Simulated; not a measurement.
Saddle point of C₂H₉NSi, singlet (C₂H₉NSi (C[SiH](C)N) → C₂H₆Si (C[Si]C) + NH₃ (still joined by a long Si–N bond); bonds formed: N2–H3; bonds broken: Si1–H3; bonds weakened to dative contacts: Si1–N2), PBE0-D4/def2-TZVP structure:

Si1  (0.259, -0.547, -0.445)
N2  (1.598, 0.659, 0.174)
H3  (1.815, -0.199, -0.833)
C4  (-0.578, -1.267, 1.083)
C5  (-0.943, 0.699, -1.187)
H6  (1.504, 1.669, 0.133)
H7  (2.212, 0.366, 0.922)
H8  (-0.945, -0.459, 1.726)
H9  (-1.432, -1.887, 0.793)
H10  (0.102, -1.895, 1.662)
H11  (-1.297, 1.403, -0.424)
H12  (-0.480, 1.267, -1.998)
H13  (-1.816, 0.191, -1.604)
(Å)

Energies are electronic, without zero-point energy. Barriers and step energies count from the start structure reached by relaxing down the imaginary mode; all methods use the PBE0-D4 structures, on which another method's saddle can fall below an end. Program: an electronic-structure code. Basis: def2-TZVPP, with def2-QZVPP for the basis limit. Cores are frozen in the correlated methods. B3LYP uses VWN-RPA correlation. Extrapolation: Hartree–Fock as exp(−7.88 √X), correlation as X^−2.97.

```json
{"method": "SPW92", "barrier (kJ/mol)": "265.7", "step energy (kJ/mol)": "170.3"}
{"method": "PBE-D4", "barrier (kJ/mol)": "278.1", "step energy (kJ/mol)": "169.5"}
{"method": "BLYP-D4", "barrier (kJ/mol)": "290.8", "step energy (kJ/mol)": "172.8"}
{"method": "r2SCAN-D4", "barrier (kJ/mol)": "304.7", "step energy (kJ/mol)": "192.6"}
{"method": "B97M-V", "barrier (kJ/mol)": "312.1", "step energy (kJ/mol)": "187.4"}
{"method": "PBE0-D4", "barrier (kJ/mol)": "?", "step energy (kJ/mol)": "182.4"}
{"method": "B3LYP-D4", "barrier (kJ/mol)": "313.7", "step energy (kJ/mol)": "184.6"}
{"method": "r2SCAN0-D4", "barrier (kJ/mol)": "?", "step energy (kJ/mol)": "196.8"}
{"method": "BHLYP-D4", "barrier (kJ/mol)": "347.2", "step energy (kJ/mol)": "198.3"}
{"method": "CAM-B3LYP-D4", "barrier (kJ/mol)": "327.7", "step energy (kJ/mol)": "194.4"}
{"method": "wB97X-V", "barrier (kJ/mol)": "330.6", "step energy (kJ/mol)": "195.2"}
{"method": "wB97M-V", "barrier (kJ/mol)": "321.6", "step energy (kJ/mol)": "183.4"}
{"method": "B2PLYP", "barrier (kJ/mol)": "321.6", "step energy (kJ/mol)": "191.4"}
{"method": "PBE-QIDH", "barrier (kJ/mol)": "329.0", "step energy (kJ/mol)": "194.6"}
{"method": "RPA on PBE", "barrier (kJ/mol)": "?", "step energy (kJ/mol)": "179.2"}
{"method": "HF", "barrier (kJ/mol)": "396.6", "step energy (kJ/mol)": "214.0"}
{"method": "MP2", "barrier (kJ/mol)": "327.0", "step energy (kJ/mol)": "194.7"}
{"method": "CCSD", "barrier (kJ/mol)": "338.2", "step energy (kJ/mol)": "189.4"}
{"method": "CCSD(T)", "barrier (kJ/mol)": "324.7", "step energy (kJ/mol)": "185.0"}
```

Fill in the withheld barriers. (To be estimated.)

By the calculation: RPA on PBE 316.9; r2SCAN0-D4 323.4; PBE0-D4 307.1 kJ/mol. Each is the energy of the saddle less that of the start structure, by the same method.

For comparison, the barrier by CCSD(T) at an estimated basis limit (MP2 extrapolated from triple and quadruple zeta, plus CCSD(T) − MP2 in triple zeta) is 324.0 kJ/mol.

No T1 diagnostic of these runs exceeds 0.012. The restricted Hartree–Fock reference is unstable towards an unrestricted one at one or more of these structures.

Losses and insertions of silylenes and their heavier kin drive the gas-phase chemistry of silicon and germanium vapour deposition.

For scale, one of the runs: CCSD(T)/def2-TZVPP, 261 basis functions (an equivalent command: `dft run in.yaml --threads 4`). Hardware: 4 CPU threads, shared host. Wall time 65 s; peak host memory 6.2 GiB.
